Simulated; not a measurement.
Values are calculated unless marked as measured or tabulated.
Nb, 41 electrons, occupied as [Kr] 4d4 5s1. Level of theory: scalar-relativistic Kohn-Sham, PBEsol, spin-polarised, spherical densities, finite nucleus; open shells are filled with parallel spins first (spin-orbit coupling, left out, can overturn this in heavy ions); Fermi nuclear charge, rms radius 4.324 fm (a radial shooting solver on a logarithmic mesh with Libxc functionals).

Local quantities along the radius. ELF = 1/(1 + alpha^2) is the electron localisation function; alpha = (tau - tau_W)/tau_unif compares the Pauli kinetic energy density with that of the uniform gas (summed over spins); s = |grad rho|/(2 (3 pi^2)^(1/3) rho^(4/3)) is the reduced gradient; r v_xc is r times the local exchange-correlation potential of spin up (hartree bohr). tau is taken from the large components.

r (bohr),ELF,alpha,s,r v_xc
0.001628,1.000,0.02125,0.5878,-0.08510
0.001895,1.000,0.02143,0.5609,-0.09355
0.002189,1.000,0.02176,0.5397,-0.1029
0.002528,1.000,0.02227,0.5224,-0.1136
0.002919,0.999,0.02298,0.5085,-0.1258
0.003372,0.999,0.02394,0.4979,-0.1396
0.003925,0.999,0.02526,0.4899,-0.1561
0.004533,0.999,0.02690,0.4853,-0.1736
0.005235,0.999,0.02900,0.4835,-0.1930
0.006046,0.999,0.03172,0.4845,-0.2144
0.006982,0.999,0.03524,0.4884,-0.2378
0.008128,0.998,0.04017,0.4957,-0.2645
0.009387,0.998,0.04643,0.5059,-0.2917
0.01084,0.997,0.05492,0.5197,-0.3202
0.01252,0.996,0.06668,0.5374,-0.3498
0.01458,0.993,0.08450,0.5607,-0.3814
0.01683,0.988,0.1094,0.5876,-0.4110
0.01944,0.979,0.1467,0.6191,-0.4390
0.02245,0.960,0.2043,0.6546,-0.4646
0.02593,0.920,0.2949,0.6917,-0.4865
0.03019,0.833,0.4479,0.7263,-0.5047
0.03486,0.689,0.6720,0.7426,-0.5173
0.04026,0.510,0.9800,0.7242,-0.5266
0.0465,0.368,1.310,0.6525,-0.5360
0.0537,0.308,1.500,0.5302,-0.5535
0.06251,0.336,1.405,0.3916,-0.5938
0.07219,0.445,1.117,0.3068,-0.6555
0.08338,0.593,0.8292,0.2876,-0.7269
0.09629,0.712,0.6366,0.3206,-0.7937
0.1112,0.769,0.5482,0.3855,-0.8460
0.1295,0.758,0.5648,0.4714,-0.8776
0.1495,0.662,0.7139,0.5493,-0.8820
0.1727,0.477,1.047,0.5832,-0.8660
0.1994,0.314,1.480,0.5126,-0.8486
0.2303,0.286,1.582,0.3468,-0.8744
0.2681,0.416,1.186,0.2207,-0.9721
0.3096,0.610,0.8000,0.2223,-1.072
0.3576,0.738,0.5955,0.3004,-1.151
0.413,0.779,0.5327,0.4170,-1.184
0.4769,0.743,0.5877,0.5610,-1.159
0.5552,0.587,0.8392,0.7270,-1.074
0.6412,0.333,1.415,0.8168,-0.9636
0.7405,0.193,2.042,0.6823,-0.8806
0.8552,0.264,1.668,0.4197,-0.9311
0.9877,0.536,0.9295,0.3360,-1.027
1.15,0.740,0.5927,0.4209,-1.098
1.328,0.764,0.5552,0.5601,-1.123
1.534,0.693,0.6651,0.7157,-1.104
1.771,0.560,0.8867,0.8641,-1.055
2.062,0.422,1.171,0.9748,-0.9925
2.381,0.358,1.339,1.015,-0.9416
2.75,0.360,1.333,1.038,-0.9033
3.176,0.391,1.248,1.126,-0.8636
3.668,0.410,1.200,1.337,-0.8041
4.27,0.385,1.263,1.734,-0.7043
4.931,0.311,1.487,2.333,-0.5828
5.695,0.205,1.971,3.252,-0.4760
6.577,0.103,2.956,4.726,-0.4130
7.596,0.037,5.083,7.285,-0.3695
8.843,0.009,10.72,12.45,-0.2961
10.21,0.001,26.30,22.43,-0.2047
11.79,0.000,79.24,43.90,-0.1233

On this mesh the ELF has minima near r = 0.054, 0.23, 0.74, 2.4 bohr, which separate the shells, and maxima near 0.11 (0.77), 0.41 (0.78), 1.3 (0.76), 3.7 (0.41).

Self-consistent cycle (total energy in hartree, residual of the potential): 1: -3817.118216, 2e+00; 2: -3817.433593, 1e+00; 3: -3817.552223, 3e-01; 4: -3817.564872, 3e-02; 5: -3817.564523, 1e-02; 6: -3817.564410, 2e-03; 7: -3817.564407, 1e-04; 8: -3817.564407, 2e-05; 9: -3817.564407, 6e-06; 10: -3817.564407, 3e-06; 11: -3817.564407, 3e-07; 12: -3817.564407, 4e-08; 13: -3817.564407, 5e-09.

The run behind this needed 0.18 s (wall time) on one thread of Arm Neoverse V2. The host was shared with other jobs, which can slow a run.
